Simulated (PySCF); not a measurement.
The vertical singlet excitations below were computed for one of the candidates. Method: TDDFT CAM-B3LYP/def2-SVPD, vertical, gas phase, core orbitals frozen in the response (PySCF 2.14.0, density-fitted response routines). Geometries: PBE0-D3(BJ)/def2-SVP, one conformer each.

```
state  E (eV)       f
   S1    7.76  0.0073
   S2    8.12   0.037
   S3    8.25  0.0064
   S4    8.41   0.012
   S5    8.55   0.043
   S6    8.83   0.024
   S7    8.88   0.028
   S8    8.93   0.019
   S9    9.04   0.019
  S10    9.14   0.036
```

Triplets computed (Tamm–Dancoff): 7.43, 7.67, 7.99, 8.05 eV.

Task: Which structure fits? All have the formula C3H7FSi.
A. `F[SiH2]C1CC1`
B. `F[C@H]1[Si@H](C)C1`
C. `C[C@@H]1[SiH2][C@H]1F`
D. `C[Si@@H]1C[C@@H]1F`

Result: A. Its S1, at 7.76 eV, is the highest among the candidates; the nearest of the others has S1 at 6.33 eV. S1 is HOMO→LUMO (89%). Löwdin shares by element: HOMO carbon 66%, silicon 14% (atoms not listed hold the other 20%); LUMO silicon 34%, hydrogen 22% or more, fluorine 13% (atoms not listed hold the other 32%). At the same level the other candidates give, for their lowest levels:
- `C[C@@H]1[SiH2][C@H]1F`: 6.25 eV (f 0.090); 6.37 eV (f 0.110); 6.59 eV (f 0.005); 6.87 eV (f 0.001); 7.02 eV (f 0.015); T1 4.85 eV; HOMO -8.22, LUMO 0.94 eV
- `C[Si@@H]1C[C@H]1F`: 6.33 eV (f 0.004); 6.54 eV (f 0.011); 6.67 eV (f 0.172); 7.07 eV (f 0.011); 7.36 eV (f 0.025); T1 5.32 eV; HOMO -8.14, LUMO 1.14 eV
- `C[Si@@H]1C[C@@H]1F`: 6.15 eV (f 0.007); 6.60 eV (f 0.164); 6.70 eV (f 0.021); 7.08 eV (f 0.002); 7.27 eV (f 0.012); T1 5.24 eV; HOMO -8.12, LUMO 1.12 eV

The values belong to the conformer `[F:1][SiH2:2][CH:3]1[CH2:4][CH2:5]1`: F1–Si2–C3–C4 151°.

Cost: 4 timed runs behind this (TDDFT CAM-B3LYP/def2-SVPD; inputs of 12 atoms) took 34 s to 1.8 min of wall time each, on one thread (processor not recorded).
